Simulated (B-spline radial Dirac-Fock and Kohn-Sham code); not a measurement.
## Th⁴⁺: non-radiative channels of the 3d5/2 vacancy

System: thorium as Th⁴⁺, [Xe] 4f14 5d10 6s2 6p6.

Calculated with a B-spline atomic structure program, using one-electron (LDA, Dirac) transition rates at Dirac-Fock energies. Kinetic energies are configuration averages from the vacuum level; the two-hole energies are estimated from single-hole states.

| transition | kinetic energy (eV) | width (meV) | share (%) |
| --- | --- | --- | --- |
| M5-N1N5 | 1232.8 | 111 | 3.3 |
| M5-N2N5 | 1390.1 | 113 | 3.4 |
| M5-N3N5 | 1598.6 | 165 | 4.9 |
| M5-N4N5 | 1849.9 | 237 | 7.1 |
| M5-N5N5 | 1888.5 | 262 | 7.9 |
| M5-N4N7 | 2195.1 | 141 | 4.2 |
| M5-N5N6 | 2224.0 | 218 | 6.6 |
| M5-N5N7 | 2235.7 | 354 | 10.6 |
| M5-N6N7 | 2568.7 | 610 | 18.3 |
| M5-N7N7 | 2579.0 | 417 | 12.5 |

The listed channels hold 79 % of the non-radiative rate. Summed by principal shells, of 3.33 eV in all: MNN 85.4 %, MNO 13.0 %, MNP 0.8 %, MOO 0.7 %.
